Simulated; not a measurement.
Ionisation ladder of rhodium, from Rh to Rh2+. Each ion is in the ground configuration listed by NIST, and IE = E(next ion) - E(this ion). Method: scalar-relativistic Kohn-Sham, PBE, spin-polarised, spherical densities, finite nucleus; open shells are filled with parallel spins first (spin-orbit coupling, left out, can overturn this in heavy ions); Fermi nuclear charge, rms radius 4.4945 fm; computed with a radial shooting solver on a logarithmic mesh with Libxc functionals.

species  configuration  E (hartree)  IE, Delta-SCF (eV)  -e(HOMO) (eV)     HOMO  <r> HOMO (bohr)  IE, NIST (eV)       kind  error (eV)
Rh        [Kr] 4d8 5s1  -4784.06951               7.852          4.762    5s up             3.24          7.459       exp.      +0.393
Rh+           [Kr] 4d8  -4783.78095              18.521         12.852  4d down             1.56         18.080  semi-emp.      +0.441
Rh2+          [Kr] 4d7  -4783.10031              30.912         24.474  4d down             1.46         31.060  semi-emp.      -0.148

Reference values: NIST Atomic Spectra Database (exp. = measured, semi-emp. = semi-empirical, theory = theoretical value adopted there). The ionisation energy per charge of the ion left behind rises most, in proportion, at Rh+ ([Kr] 4d8), from 7.852 to 9.261 eV. Against the entries that are not theoretical the mean signed error is +2.4 % and the largest +5.3 %. Open shells are spherical and high-spin; term and fine-structure splittings are not resolved.

Time and hardware: 4 timed runs behind this took 0.17 to 3.6 s of wall time each, on one thread (processor not recorded).
